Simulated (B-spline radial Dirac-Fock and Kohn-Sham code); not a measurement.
## L-shell conversion coefficients of Am against transition energy

Calculated with a B-spline atomic structure program, using a Dirac-Hartree-Slater potential of the neutral atom with a Latter tail (no hole, which puts coefficients of high multipoles low close above an edge), finite nucleus with surface currents. Subshells within 1 keV of threshold and pair formation are left out.

| energy (keV) | E1 | E2 | E4 | M3 | M4 | M5 |
| --- | --- | --- | --- | --- | --- | --- |
| 29.9 | 2.38 | 4240 | 5.20e+06 | 2.01e+06 | 9.93e+07 | 2.25e+09 |
| 49.4 | 0.651 | 365 | 306000 | 82200 | 2.50e+06 | 5.09e+07 |
| 50 | 0.631 | 345 | 284000 | 76200 | 2.29e+06 | 4.64e+07 |
| 87.8 | 0.145 | 23.4 | 9180 | 2580 | 43700 | 620000 |
| 91.3 | 0.131 | 19.5 | 7220 | 2060 | 33500 | 461000 |
| 100 | 0.104 | 12.7 | 4130 | 1220 | 18100 | 233000 |
| 103 | 0.0959 | 11.1 | 3450 | 1030 | 14900 | 186000 |
| 145 | 0.0399 | 2.33 | 431 | 158 | 1600 | 15100 |
| 200 | 0.0179 | 0.571 | 64.0 | 30.3 | 221 | 1580 |
| 213 | 0.0154 | 0.437 | 44.4 | 22.2 | 152 | 1030 |
| 231 | 0.0126 | 0.311 | 27.8 | 15.0 | 94.6 | 598 |
| 316 | 0.00608 | 0.0894 | 4.86 | 3.51 | 16.5 | 79.5 |
| 375 | 0.00415 | 0.0473 | 1.96 | 1.67 | 6.73 | 28.1 |
| 404 | 0.00353 | 0.0363 | 1.33 | 1.22 | 4.62 | 18.1 |
| 426 | 0.00316 | 0.0302 | 1.02 | 0.976 | 3.55 | 13.4 |
| 490 | 0.00235 | 0.0189 | 0.512 | 0.554 | 1.80 | 6.09 |
| 500 | 0.00226 | 0.0177 | 0.464 | 0.512 | 1.64 | 5.45 |
| 1000 | 0.000602 | 0.00259 | 0.0247 | 0.0424 | 0.0883 | 0.187 |
| 1560 | 0.000278 | 0.000960 | 0.00567 | 0.0107 | 0.0187 | 0.0323 |
| 1590 | 0.000269 | 0.000922 | 0.00536 | 0.0101 | 0.0176 | 0.0301 |
| 1670 | 0.000248 | 0.000832 | 0.00464 | 0.00880 | 0.0150 | 0.0253 |
| 1760 | 0.000227 | 0.000747 | 0.00399 | 0.00757 | 0.0127 | 0.0211 |
| 2000 | 0.000183 | 0.000575 | 0.00279 | 0.00529 | 0.00858 | 0.0137 |

Problem. How fast do they fall between 1670 and 2000 keV?

Solution. As powers of the energy: E1 E^-1.67, E2 E^-2.05, E4 E^-2.81, M3 E^-2.83, M4 E^-3.10, M5 E^-3.42. Within one type (E or M) the higher multipoles fall faster.
